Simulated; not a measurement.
Input (CCSDT(Q)/cc-pVDZ):

Input:
```yaml
crystal:
  periodic: [false, false, false]
  atoms:
    - {symbol: Ga, position_ang: [0.46677611, -0.26326100, -0.16378927]}
    - {symbol: H, position_ang: [0.85268696, -1.55700429, 0.62818705]}
    - {symbol: H, position_ang: [1.42384182, 0.75695157, -0.86664804]}
    - {symbol: O, position_ang: [-1.26759438, -0.20552040, -0.81554853]}
    - {symbol: H, position_ang: [-1.73807830, -1.04235756, -0.77398940]}
    - {symbol: O, position_ang: [-0.43238853, 1.08149806, 1.31954939]}
    - {symbol: H, position_ang: [-1.25963819, 0.99369472, 0.80147786]}
    - {symbol: H, position_ang: [-0.14900850, 2.00198548, 1.25643309]}
basis:
  gaussian:
    orbitals: cc-pVDZ
magnetization: {spin_polarized: false}
correlation: {method: ccsdt_q, electrons: outside_noble_gas}
```

Output:

```
Functional definition: HF
integrals: 0.10 GiB planned
1555 factors; integrals over basis functions are off by at most 2.3e-7 eV
mean field: 0.42 GiB planned
mean field evaluation 1: about -56484.2855 eV, gradient 4.2e1 eV
mean field evaluation 2: about -56484.2962 eV, gradient 4.2e1 eV
mean field evaluation 4: about -56487.8009 eV, gradient 2.7e0 eV
mean field evaluation 8: about -56487.8263 eV, gradient 2.2e-4 eV
mean field evaluation 16: about -56487.8131 eV, gradient 2.5e-1 eV
mean field -56487.82634514 eV, -2075.8893293599 hartree, gradient 2.6e-6 eV, S^2 0.000000; 0 other end points of the search recorded, 0 dependent functions left out
16 core orbitals not correlated, not the lowest: weight in the atoms' cores, before any rotation towards them, 0.808 or more for the frozen orbitals, at most 0.200 for the correlated occupied ones
reference -56487.82634514 eV, -2075.8893293599 hartree; 10, 10 occupied and 54, 54 virtual orbitals, 1555 factors
second order -12.88703753 eV of doubles, -0.00000000 eV of singles
coupled cluster: 2.39 GiB planned
cycle   1  -13.20766648 eV  change   -3.2e-1 eV  update   9.4e-2
cycle   2  -13.67537154 eV  change   -4.7e-1 eV  update   4.2e-2
cycle   3  -13.92717279 eV  change   -2.5e-1 eV  update   2.2e-2
cycle   4  -13.91444220 eV  change    1.3e-2 eV  update   6.7e-3
cycle   5  -13.90470498 eV  change    9.7e-3 eV  update   3.9e-3
cycle   6  -13.90787885 eV  change   -3.2e-3 eV  update   1.5e-3
cycle   7  -13.90876474 eV  change   -8.9e-4 eV  update   6.1e-4
cycle   8  -13.90843473 eV  change    3.3e-4 eV  update   2.8e-4
cycle   9  -13.90826029 eV  change    1.7e-4 eV  update   9.7e-5
cycle  10  -13.90835717 eV  change   -9.7e-5 eV  update   5.0e-5
cycle  11  -13.90827893 eV  change    7.8e-5 eV  update   2.1e-5
cycle  12  -13.90827936 eV  change   -4.3e-7 eV  update   8.6e-6
cycle  13  -13.90827846 eV  change    9.0e-7 eV  update   3.8e-6
cycle  14  -13.90827588 eV  change    2.6e-6 eV  update   1.6e-6
cycle  15  -13.90827511 eV  change    7.7e-7 eV  update   6.6e-7
perturbative correction -0.03579347 eV, -0.0013153856 hartree
Total energy: -56501.77041371 eV, -2076.4017644285 hartree
```
